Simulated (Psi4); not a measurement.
C$_{4}$H$_{12}$NbO$_{4}$, charge +1, singlet, at a GFN2-xTB geometry (such geometries of metal compounds can be far from the true shape) (the multiplicity is a formal guess) (all electrons, no relativity). Base run: R2SCAN/3-21G (Psi4).

Geometry (Å):
```xyz
21

Nb    -0.0001     0.0001     0.0003
O     -1.4722     0.3212     0.9232
C     -2.6310     0.5769     1.6531
H     -2.5289     1.5340     2.1808
H     -3.4907     0.6259     0.9722
H     -2.7898    -0.2269     2.3836
O     -0.4293    -0.6393    -1.5899
C     -0.7710    -1.1455    -2.8421
H     -0.7742    -0.3317    -3.5789
H     -0.0395    -1.9068    -3.1426
H     -1.7698    -1.5985    -2.7950
O      0.9899    -1.1828     0.8624
C      1.7713    -2.1154     1.5413
H      2.4233    -2.6368     0.8284
H      2.3876    -1.6024     2.2909
H      1.1212    -2.8450     2.0414
O      0.9112     1.5013    -0.1951
C      1.6312     2.6834    -0.3540
H      0.9687     3.5424    -0.1861
H      2.4555     2.7116     0.3704
H      2.0390     2.7309    -1.3721
```
Charge +1, spin multiplicity 1.
All else is at Psi4's defaults, with exact integrals.
Base energy -4195.63486 Eh.

The base run was repeated with changes; each row names its change, and settings that it needs were set with it.

```tsv
change	ΔE vs base (µEh)	SCF cycles	grid points	basis functions	outcome
base	0.0	9	449395	135	converged
dft_radial_scheme = mura	…	9	455151	135	converged
guess = gwh	0.0	17	449395	135	converged
soscf = true	-	-	-	135	stopped with an error
dft_spherical_points = 110	658	9	163964	135	converged
dft_pruning_scheme = treutler	20.0	9	256643	135	converged
guess = sapgau	0.0	10	449395	135	converged
dft_radial_points = 150	-861	9	892799	135	converged
d_convergence = 1e-8	0.0	11	449395	135	converged
cholesky_tolerance = 1e-3 (with scf_type cd)	-	-	-	135	too little memory
cholesky_tolerance = 1e-6 (with scf_type cd)	-	-	-	135	too little memory
```

### Question
What belongs in the gaps?

### Answer

- dft_radial_scheme = mura, ΔE vs base (µEh): -2282

- soscf = true: ended with `Fatal Error: Vx: RKS does not support rotated V builds for MGGA's`
- cholesky_tolerance = 1e-3 (with scf_type cd): ended with `Fatal Error: Disk algorithm for CD JK not implemented.`
- cholesky_tolerance = 1e-6 (with scf_type cd): ended with `Fatal Error: Disk algorithm for CD JK not implemented.`

Both Cholesky errors come from the memory given to these runs: Psi4 keeps Cholesky vectors in memory alone. scf_type cd is a valid setting that works when they fit.
